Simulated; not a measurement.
Two isomers of C2H7BOSi: A = `CC1[SiH2]B1O`, B = `BOC(=C)[SiH3]`.

Isolated molecules relaxed with PBE0-D4/def2-TZVP; ΔE leaves out vibrations. CCSD(T)/CBS adds triple-zeta CCSD(T) − MP2 to the extrapolated MP2 energy (def2 sets, frozen cores). Functionals use def2-TZVPP. B3LYP here is the variant with VWN-RPA as its local correlation; programs differ in this. One conformer a species, not always the lowest.

(1) Which is lower in electronic energy at CCSD(T)/CBS, and by how much? (Estimate.)

(2) Give E(B) − E(A) in kJ/mol with r2SCAN-D4, CCSD/def2-TZVPP, ωB97M-V, HF/def2-TZVPP, MP2/def2-TZVPP, B3LYP, PBE-D4. (Best estimate.)

Largest T1 diagnostic: 0.014.

Results:

(1) The program gave: A, by 0.6 kJ/mol. So small a gap doesn't settle the order.

(2) The program gave: r2SCAN-D4 15.9, CCSD/def2-TZVPP -4.4, ωB97M-V 2.8, HF/def2-TZVPP -42.3, MP2/def2-TZVPP 8.4, B3LYP -7.1, PBE-D4 25.3. The order is the other way round with CCSD/def2-TZVPP, HF/def2-TZVPP, B3LYP.

In def2-TZVPP, CCSD(T) changes the Hartree–Fock value by +40.4 kJ/mol (the triples alone add +2.5 kJ/mol) and MP2 changes it by +50.7 kJ/mol.

Wall-clock times of runs on species here (12 atoms): PBE-D4/def2-TZVPP single point (2 runs), 2.1 to 2.3 s each; CCSD(T)/def2-TZVPP single point (2 runs), 2 min each. They ran on 4 threads of AMD EPYC 7B13 or Arm Neoverse V2. The hosts were shared, so the times are rough. The program was a development build.
